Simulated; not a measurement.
Reactions of `N[SiH](N)[Ga]([F])[Cl]`.

Calculated with an electronic-structure code (gas phase, PBE0-D4/def2-TZVP geometries, no zero-point term in ΔE). CBS: MP2 limit from def2 TZ/QZ plus the TZ coupled-cluster correction, frozen cores. This one scheme is used for every species. For Ga outer-core shells are correlated without core-valence functions, which leaves a few kJ/mol of doubt a bond. Scalar relativity is left out up to krypton. Each species was taken in one conformer, which may not be the lowest.

Task: Order these by ΔE at CCSD(T)/CBS, lowest first. (An estimate is asked.)
A. `N[SiH](N)[Ga]([F])[Cl]` + `NCCO` → `NC[SiH](N)N` + `O[CH2][Ga]([F])[Cl]`
B. `N[SiH](N)[Ga]([F])[Cl]` + `N=CS` → `[F][Ga]([SH])[Cl]` + `N=C[SiH](N)N`
C. `N[SiH](N)[Ga]([F])[Cl]` + `N[SiH3]` → `N[SiH](N)N[SiH3]` + `[F][GaH][Cl]`
D. `N[SiH](N)[Ga]([F])[Cl]` + `CBO` → `[OH][Ga]([F])[Cl]` + `CB[SiH](N)N`
E. `N[SiH](N)[Ga]([F])[Cl]` + `COC(C)(C)C` → `C[SiH](N)N` + `CC(C)(C)[O][Ga]([F])[Cl]`
F. `N[SiH](N)[Ga]([F])[Cl]` + `C[Si](C)(C)C` → `C[Si](C)(C)[CH2][Ga]([F])[Cl]` + `N[SiH2]N`
G. `N[SiH](N)[Ga]([F])[Cl]` + `CC(C)(C)N` → `N[SiH](N)N` + `C[C](C)(C)[Ga]([F])[Cl]`
H. `N[SiH](N)[Ga]([F])[Cl]` + `C[SiH2]C=N` → `N=C[SiH](N)N` + `C[SiH2][Ga]([F])[Cl]`

Result: E (-120.3 kJ/mol), G (-89.6 kJ/mol), B (-76.0 kJ/mol), C (-54.7 kJ/mol), H (-14.7 kJ/mol), F (+5.2 kJ/mol), A (+42.4 kJ/mol), D (+162.2 kJ/mol).

Largest T1 diagnostic: 0.014, for `N=CS`.

Wall-clock times of runs on species here: PBE0-D4/def2-TZVP vibrational analysis (17 runs), 15 s to 9.6 min each. They ran on 2 to 4 threads of various AMD EPYC, Arm Neoverse and Intel Xeon processors (where recorded), plus one NVIDIA H100 GPU for 3 of the runs. Some shared hosts and GPUs; development build.
